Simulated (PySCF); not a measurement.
Isomers of C6H12O2, one GFN2-xTB conformer each. Single-point energies are computed at PBE0/pcSseg-1 (PySCF, gas phase, no added dispersion term), electronic only.

```tsv
SMILES	GFN2-xTB relative energy (kJ/mol)
CCOCCC(C)=O	86.2
C=CCC(OC)OC	166.1
CCCOC(=O)CC	0.0
CC[C@@H]1CO[C@H]1OC	93.8
CC1(C)CCOCO1	10.8
C=C[C@H](COC)OC	189.8
CC(C)CCOC=O	23.3
```

Conformers: `[CH3:1][CH2:2][O:3][CH2:4][CH2:5][C:6]([CH3:7])=[O:8]` with C1–C2–O3–C4 -69°, C2–O3–C4–C5 -163°, O3–C4–C5–C6 70°, C4–C5–C6–C7 -89°; `[CH2:1]=[CH:2][CH2:3][CH:4]([O:5][CH3:6])[O:7][CH3:8]` with C1–C2–C3–C4 118°, C2–C3–C4–O5 -168°, C3–C4–O5–C6 88°, C3–C4–O7–C8 -174°; `[CH3:1][CH2:2][CH2:3][O:4][C:5](=[O:6])[CH2:7][CH3:8]` with C1–C2–C3–O4 176°, C2–C3–O4–C5 85°, C3–O4–C5–O6 2°, O4–C5–C7–C8 -127°; `[CH3:1][CH2:2][C@@H:3]1[CH2:4][O:5][C@H:6]1[O:7][CH3:8]` with C1–C2–C3–C4 174°, O5–C6–O7–C8 -69°; `[CH3:1][C:2]1([CH3:3])[CH2:4][CH2:5][O:6][CH2:7][O:8]1` with C1–C2–C4–C5 162°, C2–C4–C5–O6 -52°, C4–C5–O6–C7 58°, C5–O6–C7–O8 -61°; `[CH2:1]=[CH:2][C@H:3]([CH2:4][O:5][CH3:6])[O:7][CH3:8]` with C1–C2–C3–C4 -99°, C2–C3–C4–O5 156°, C3–C4–O5–C6 180°, C2–C3–O7–C8 -165°; `[CH3:1][CH:2]([CH3:3])[CH2:4][CH2:5][O:6][CH:7]=[O:8]` with C1–C2–C4–C5 174°, C2–C4–C5–O6 -64°, C4–C5–O6–C7 109°, C5–O6–C7–O8 2°.

Task: What does PBE0/pcSseg-1 give for the same structures?

Result: 
```csv
SMILES,PBE0/pcSseg-1 E (Eh),PBE0/pcSseg-1 (kJ/mol),GFN2-xTB (kJ/mol),point group
CCCOC(=O)CC,-385.84259,0.0,0.0,C1
CC(C)CCOC=O,-385.83156,28.9,23.3,C1
CC1(C)CCOCO1,-385.81286,78.0,10.8,C1
CCOCCC(C)=O,-385.80694,93.6,86.2,C1
CC[C@@H]1CO[C@H]1OC,-385.77922,166.4,93.8,C1
C=CCC(OC)OC,-385.76612,200.8,166.1,C1
C=C[C@H](COC)OC,-385.75169,238.6,189.8,C1
```

Both levels put the same isomer lowest; measured from each level's own lowest isomer, the values differ by up to 72.6 kJ/mol (CC[C@@H]1CO[C@H]1OC: 93.8 against 166.4). As drawn, the lowest has a C=O bond and a C(=O)–O unit, which the highest lacks; the highest has a C=C bond outside aromatic rings, which the lowest lacks.

Task: Which frontier levels, dipoles and rotational constants go with these structures?

Result: 
| SMILES | HOMO (eV, PBE0/pcSseg-1) | LUMO (eV) | dipole (D) | A, B, C (MHz) |
| --- | --- | --- | --- | --- |
| CCCOC(=O)CC | -7.88 | 0.40 | 1.70 | 6433, 865.1, 826.3 |
| CC(C)CCOC=O | -8.25 | 0.23 | 1.97 | 3290, 1271, 1096 |
| CC1(C)CCOCO1 | -7.53 | 1.37 | 2.09 | 3278, 1794, 1609 |
| CCOCCC(C)=O | -7.01 | -0.23 | 2.91 | 4280, 979.8, 916.4 |
| CC[C@@H]1CO[C@H]1OC | -7.44 | 1.55 | 1.18 | 3011, 1485, 1087 |
| C=CCC(OC)OC | -7.24 | 0.44 | 1.94 | 2585, 1359, 981.9 |
| C=C[C@H](COC)OC | -7.10 | 0.23 | 1.71 | 2475, 1385, 962.2 |

Cost: 7 timed runs behind this (PBE0/pcSseg-1 NMR shielding; inputs of 20 atoms) took 23 to 47 s of wall time each (median 35 s), on one thread of various AMD EPYC, Arm Neoverse and Intel Xeon processors. The hosts were shared with other jobs.
